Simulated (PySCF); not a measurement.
Choosing a molecule for a target property.

Species are written as SMILES; each is one conformer at its optimised geometry, gas phase, non-relativistic unless stated; the electronic structure was computed with PySCF and density fitting.

Dipoles, sizes and rotational constants follow the conformer. The torsions of the flexible species, by atom-mapped SMILES:
- `[CH3:1][S:2][c:3]1[cH:4][c:5]([C:6]([F:7])([F:8])[F:9])[n:10][n:11][n:12]1`: C1–S2–C3–C4 180°, C4–C5–C6–F7 -14°
- `[O:1]=[C:2]([NH:3][CH2:4][SiH3:5])[C@@H:6]1[CH2:7][CH2:8][SiH2:9]1`: O1–C2–N3–C4 1°, C2–N3–C4–Si5 1°, O1–C2–C6–C7 43°
- `[CH3:1][CH:2]([CH3:3])[Si@H:4]([C:5]#[N:6])[CH2:7][SiH2:8][OH:9]`: C1–C2–Si4–C5 53°, C2–Si4–C7–Si8 160°, Si4–C7–Si8–O9 -66°, H–O9–Si8–C7 55°
- `[CH:1]#[C:2][c:3]1[cH:4][p:5][c:6]([C:7]([F:8])([F:9])[F:10])[o:11]1`: P5–C6–C7–F8 -119°

The conformers of `C=CC[Si@@](N)(C=C)[SiH2]O` and `F[C@@H]1CCOC[C@@H]1Cl` aren't listed.

Question: Wanted: HOMO–LUMO gap between 6.8 eV and 8 eV (PBE0/pcSseg-1) and HOMO energy above -7.5 eV (PBE0/pcSseg-1), at GFN2-xTB geometries. Which candidate meets both?
A. `FC(F)(c1nnnc(SC)c1)F`
B. `CC(C)[Si@H](C#N)C[SiH2]O`
C. `N[Si@](C=C)([SiH2]O)CC=C`
D. `C#Cc1cpc(C(F)(F)F)o1`
E. `[SiH2]1[C@H](C(NC[SiH3])=O)CC1`
F. `C1[C@H]([C@@H](Cl)COC1)F`

Answer: E. Computed values:
```csv
species,HOMO–LUMO gap,HOMO energy
FC(F)(c1nnnc(SC)c1)F,5.17 eV,-7.56 eV
C#Cc1cpc(C(F)(F)F)o1,5.27 eV,-7.41 eV
N[Si@](C=C)([SiH2]O)CC=C,6.52 eV,-7.03 eV
[SiH2]1[C@H](C(NC[SiH3])=O)CC1,7.05 eV,-7.21 eV
CC(C)[Si@H](C#N)C[SiH2]O,7.87 eV,-8.35 eV
C1[C@H]([C@@H](Cl)COC1)F,8.40 eV,-7.69 eV
```

Cost: 6 timed runs behind this (PBE0/pcSseg-1 NMR shielding; inputs of 13 to 22 atoms) needed 36 s to 2.5 min of wall time each (median 76 s), on one thread of various Arm Neoverse and Intel Xeon processors (where recorded). Some hosts were shared with other jobs, which can slow a run.
